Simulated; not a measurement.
Isomers of CH$_{9}$BSi$_{3}$, relaxed with PBE0-D4/def2-TZVP; electronic energies, one conformer each and not always the lowest. Functionals use def2-TZVPP; CBS adds triple-zeta CCSD(T) − MP2 to the MP2 limit of def2-TZVPP and def2-QZVPP.

Task: Order them by energy at frozen-core CCSD(T)/CBS, lowest first. (Best estimate.)
A. `[SiH3]C1B[SiH2][SiH2]1`
B. `C[SiH]1[SiH2]B1[SiH3]`
C. `[SiH3]B1C[SiH]1[SiH3]`
D. `C[SiH2][SiH]1B[SiH2]1`
E. `[SiH3][Si]1([SiH3])BC1`
F. `B[SiH]1C[SiH2][SiH2]1`

Result: F (0.0 kJ/mol), A (9.0 kJ/mol), B (79.3 kJ/mol), D (83.8 kJ/mol), E (102.9 kJ/mol), C (114.8 kJ/mol).

Task: How do PBE-D4, ωB97M-V, B3LYP, r2SCAN-D4 place them (kJ/mol, against `B[SiH]1C[SiH2][SiH2]1`)? (Estimate.)

Result: the program gave:
```tsv
isomer	PBE-D4	ωB97M-V	B3LYP	r2SCAN-D4
`[SiH3]B1C[SiH]1[SiH3]`	130.5	121.9	96.9	125.1
`C[SiH]1[SiH2]B1[SiH3]`	91.7	88.6	69.4	88.9
`[SiH3][Si]1([SiH3])BC1`	115.4	111.1	86.0	110.8
`[SiH3]C1B[SiH2][SiH2]1`	34.0	12.1	12.3	22.1
`C[SiH2][SiH]1B[SiH2]1`	92.6	94.8	74.9	91.9
```

B3LYP here is the variant with VWN-RPA as its local correlation; programs differ in this.

Wall-clock times of runs on species here (14 atoms): PBE-D4/def2-TZVPP single point (6 runs), 3.2 to 4.5 s each; CCSD(T)/def2-TZVPP single point (6 runs), 7.4 to 18 min each. They ran on 4 threads of various Arm Neoverse and Intel Xeon processors. The hosts were shared, and the program was a development build.
